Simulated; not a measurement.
Two structures of C$_{2}$H$_{8}$AlN, closed shell, reached by relaxing down either side of one saddle point (PBE0-D4/def2-TZVP). Energies are electronic, without zero-point energy. Computed with an electronic-structure code (basis: def2-TZVPP and def2-QZVPP); correlated methods freeze the cores. Extrapolation: Hartree–Fock as exp(−7.88 √X), correlation as X^−2.97. First:

```
atom    x (Å)    y (Å)    z (Å)
 Al1  -0.0101  -0.1693   0.0641
  C2   0.5234   1.2582   1.2869
  N3  -0.1067  -1.8256   0.6925
  H4   0.0952  -2.0961   1.6414
  C5  -0.4426   0.1378  -1.8163
  H6  -0.2563   2.0229   1.3669
  H7   1.4223   1.7711   0.9292
  H8   0.7317   0.8938   2.2962
  H9  -0.3702  -2.6343   0.1532
 H10  -1.2593   0.8593  -1.9230
 H11  -0.7405  -0.7768  -2.3358
 H12   0.4128   0.5589  -2.3552
```

Second:

```xyz
12
angstrom
Al -0.3692 -1.3200 -0.7273
C 0.5361 1.0813 1.5589
N -0.2491 -2.4544 0.4287
H 0.4116 -0.0005 1.6505
C -0.4381 0.2002 -1.9187
H -0.4268 1.5533 1.3605
H 1.2322 1.3148 0.7520
H 0.9370 1.4717 2.4942
H -0.2811 -3.3542 0.8602
H -1.0564 0.9910 -1.4893
H -0.8607 -0.0828 -2.8846
H 0.5645 0.5994 -2.0853
```

**Question.** Which bonds change from the first to the second?

**Answer.** C₂H₈AlN ([CH3][Al]([CH3])[NH2]) → CH₄AlN ([CH3][Al][NH]) + CH₄; bonds formed: C2–H4; bonds broken: Al1–C2, N3–H4.

**Question.** Give the saddle point's structure and its height above each. (An estimate is asked for; the value comes from the calculation.)

**Answer.** The calculation gives: 307.4 kJ/mol above the first and 61.7 kJ/mol above the second (CCSD(T) at an estimated basis limit (MP2 extrapolated from triple and quadruple zeta, plus CCSD(T) − MP2 in triple zeta)).
Al1  (-0.157, -0.633, -0.266)
C2  (0.425, 0.738, 1.340)
N3  (-0.053, -1.895, 0.844)
H4  (0.278, -0.542, 1.444)
C5  (-0.429, 0.330, -1.933)
H6  (-0.455, 1.383, 1.257)
H7  (1.253, 1.166, 0.765)
H8  (0.737, 0.779, 2.387)
H9  (-0.150, -2.887, 0.979)
H10  (-1.043, 1.223, -1.788)
H11  (-0.928, -0.310, -2.665)
H12  (0.524, 0.649, -2.364)
(Å)

The T1 diagnostic stays at or below 0.020.

Labels in which every atom is bracketed show which atoms are joined, not bond orders.

For scale, one of the runs: CCSD(T)/def2-TZVPP, 247 basis functions, launched by `dft run in.yaml --threads 4 --pin off --events-out ev --progress --plain --max-ram 9574MiB`. Time: 50 s of wall clock on 4 CPU threads of an Intel Xeon Platinum 8488C; the host was shared. Peak host memory: 5 GiB.
